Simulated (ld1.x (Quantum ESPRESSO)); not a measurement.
**Transferability test, RRKJ potential for titanium (Ti)**

Ti, norm-conserving RRKJ (Kleinman–Bylander form), made with ld1.x (Quantum ESPRESSO) 7.5 (LDA (PZ), scalar-relativistic). Core [Ne], reference 3s2 3p6 3d2 4s2 4p0. Waves: 3s (bound): rc 1.20 bohr; 3p (bound): rc 1.30 bohr; 4f channel at -0.1 Ry: rc 2.25 bohr; 3d (bound): rc 2.20 bohr. Local part: the d channel. Core correction: a·sin(br)/r model core, default radius (core density twice the valence density). rho0 = 0.005.

Occupied shells without a wave of their own: 4s. They enter only through the test configuration that unscreens the potential, and ld1.x also counts them in the model core charge.

Energies are relative to the spin-unpolarised reference configuration 3s2 3p6 3d2 4s2 4p0; without spin polarisation the order of configurations can differ from experiment. Spin-polarised rows fill each open shell by Hund’s rule, majority spin first. Not all tests gave a result: 1 of 9 tests not solved or not reliable. Left out of the table: 3s2 3p6 3d2 4s0 4p0 (solver errors, printed error -51.1 eV). The frozen-core shift is the all-electron ΔE with the core orbitals held at their reference shape minus the fully relaxed ΔE.

ld1.x takes every shell without a wave as core, so the model core holds the 4s electrons as well and exchange and correlation see them twice. This cancels in the reference configuration, but the file is broken for other ones, and its errors say nothing about a proper core correction.

| valence configuration | charge | ΔE all-electron (eV) | error AE − PS (meV) | frozen-core shift (meV) |
| --- | --- | --- | --- | --- |
| 3s2 3p6 3d2 4s1 4p0 | +1 | 7.536 | +193 | +0.5 |
| 3s2 3p6 3d1 4s0 4p0 | +3 | 48.525 | -34 | -1.4 |
| 3s2 3p6 3d2 4s1 4p1 | 0 | 3.136 | +67 | +0.1 |
| 3s1 3p6 3d2 4s2 4p0 | +1 | 69.307 | -31 | +8.1 |
| 3s2 3p6 3d3 4s0 4p0 | +1 | 7.558 | +297 | +3.3 |
| 3s2 3p6 3d1 4s2 4p1 | 0 | 4.814 | -167 | -2.2 |
| 3s2 3p6 3d2 4s2 4p0 (spin-polarised) | 0 | -0.670 | +30 | +1.1 |
| 3s2 3p6 3d2 4s1 4p0 (spin-polarised) | +1 | 6.292 | +33 | +1.5 |

Levels in the configuration 3s2 3p6 3d1 4s0 4p0:

```tsv
level	all-electron (eV)	pseudo (eV)
3s	-94.741	-94.684
3p	-70.917	-70.880
3d	-34.933	-34.764
```

A variational frozen-core shift is positive and of second order in the change. This column holds negative values, so the frozen-core run of ld1.x carries numerical noise or an error of first order here, and the column gives no more than the rough size of the effect.

The run behind this took 2.8 s on one thread (processor not recorded).
